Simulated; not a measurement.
Ni2+, configuration [Ar] 3d(up 4, down 4) (spins set by hand, not the high-spin state). All-electron calculation, non-relativistic Kohn-Sham, r2SCAN, spin-polarised, spherical densities, point nucleus; meta-GGA in the generalised Kohn-Sham scheme. Program: a radial shooting solver on a logarithmic mesh with Libxc functionals.

X-ray form factor f0, the Fourier transform of the density (f0(0) = 26):

sin(theta)/lambda (1/angstrom),f0 (electrons)
0.05,25.714
0.1,24.898
0.15,23.660
0.2,22.140
0.25,20.475
0.3,18.778
0.4,15.589
0.5,12.925
0.6,10.866
0.8,8.264
1,6.909
1.25,5.900
1.5,5.078
2,3.586

Cost: the calculation behind this took 0.16 s (wall time) on one thread (processor not recorded).
